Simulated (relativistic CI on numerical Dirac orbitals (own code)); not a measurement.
## What each ingredient does to the levels of Rn XVIII

Base calculation: Dirac-Coulomb-Breit CI, separate exchange-only KLI orbitals for each configuration, model QED (radiative potential, 1s self-energy scaled to tabulated hydrogen-like ionisation energies), unscaled Slater integrals.

CI space (outside the closed core [Kr] 4d10): 4f¹⁴5s²5p⁶5d, 4f¹⁴5s²5p⁶5f, 4f¹⁴5s²5p⁵5d², 4f¹⁴5s²5p⁶6s, 4f¹⁴5s²5p⁶5g, 4f¹⁴5s5p⁶5d², 4f¹⁴5s²5p⁶6p, 4f¹⁴5s²5p⁵5d5f, 4f¹⁴5s²5p⁶6d, 4f¹⁴5s²5p⁵5d5g, 4f¹⁴5s5p⁶5d5f, 4f¹⁴5s²5p⁵5d6s, 4f¹⁴5s²5p⁶7s, 4f¹⁴5s²5p⁶6f, 4f¹⁴5s²5p⁶7p, 4f¹⁴5s²5p⁵5d6p, 4f¹⁴5s5p⁶5d5g, 4f¹³5s²5p⁶5d², 4f¹⁴5s²5p⁶7d, 4f¹⁴5s²5p⁶8s, 4f¹⁴5p⁶5d³, 4f¹⁴5p⁵5d⁴, 4f¹⁴5p⁶5d5f², 4f¹⁴5p⁶5f³, 4f¹⁴5p⁵5d²5f², 4f¹⁴5p⁶5f²6s, 4f¹⁴5p⁶5f²5g, 4f¹⁴5p⁶5f²6p. Double excitations out of closed p, d and f shells are left out; levels of such configurations are missing from the list, as are those of other unlisted configurations, and high levels can miss mixing partners. These lack a partner that the ground configuration has and come out too high: 4f¹⁴5s²5p⁵5d5f, 4f¹⁴5s²5p⁵5d5g, 4f¹⁴5s²5p⁵5d6s, 4f¹⁴5s²5p⁵5d6p, 4f¹³5s²5p⁶5d².

The lowest level and the first level of each name with at least 55 % of one term (blank where a level has no safe partner in the second run):

| Level | Base (cm⁻¹) | Shift (cm⁻¹) |
| --- | --- | --- |
| 4f¹⁴5s²5p⁶5d ²D3/2 | 0 | 0 |
| 4f¹⁴5s²5p⁶5d ²D5/2 | 50936 | +25 |
| 4f¹⁴5s²5p⁵5d² ⁴D°1/2 | 626166 | -8544 |
| 4f¹⁴5s²5p⁶6s ²S1/2 | 680120 |  |
| 4f¹⁴5s²5p⁵5d² ⁴G°9/2 | 681969 | -5828 |
| 4f¹⁴5s²5p⁵5d² ⁴G°11/2 | 696089 | -5213 |
| 4f¹⁴5s²5p⁵5d² ²H°11/2 | 737626 | -5156 |
| 4f¹⁴5s²5p⁵5d² ²P°1/2 | 767025 | -8024 |
| 4f¹⁴5s²5p⁵5d² ²P°3/2 | 811298 | -7391 |
| 4f¹⁴5s²5p⁶6p ²P°1/2 | 866311 |  |
| 4f¹⁴5s²5p⁶5f ²F°7/2 | 870304 | -4297 |
| 4f¹⁴5s²5p⁶6p ²P°3/2 | 976926 |  |
| 4f¹⁴5s²5p⁶6d ²D3/2 | 1261189 |  |
| 4f¹⁴5s²5p⁶6d ²D5/2 | 1283024 |  |

At this charge energies of transitions that change n are usually good to better than 1 %, and those within a shell (Δn = 0) to a few per cent.

**Question.** One thing was changed in a second run, which moved the levels as shown. Which?
A. only the first 3 configurations
B. QED terms removed
C. Breit term removed
D. valence Slater integrals scaled by 0.9

**Answer.** A. Only the first 3 configurations. With fewer configurations the levels that remain lose their mixing partners.

LS names give the leading component of a level, which can be under half, so a name can repeat, a term be missing and a line seem to break the LS rules.

Timing: of two timed runs behind this, the shorter took 0.25 s of wall time and the longer 8.7 s, on one thread of Arm Neoverse V1. The hosts were shared with other jobs, which can slow a run.
